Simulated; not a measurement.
The numbers below are computed, except where a source is named.
Problem. Coulomb parameter of the 5d shell of the rhenium ion Re+ in the model configuration [Xe] 4f14 5d5 6s1, as a second difference U = [E(n + 0.5) + E(n - 0.5) - 2 E(n)] / (0.5)^2 with all orbitals relaxed. "Bare": the charge of the atom changes with n. "Screened": the 6s shell takes up the change at fixed total charge, which measures U(5d,5d) + U(6s,6s) - 2 U(5d,6s). Code: a radial shooting solver on a logarithmic mesh with Libxc functionals. Model: scalar-relativistic Kohn-Sham, SCAN, spin-unpolarised, spherical densities, finite nucleus; meta-GGA in the generalised Kohn-Sham scheme; Fermi nuclear charge, rms radius 5.3698 fm. Estimate both.

Solution. U(bare) = 9.897 eV, U(screened by 6s) = 0.430 eV, against the Slater integral F0(5d,5d) = 13.374 eV with frozen orbitals.

Cost: 5 timed runs behind this needed 0.11 to 0.13 s of wall time each (median 0.12 s), on one thread (processor not recorded).
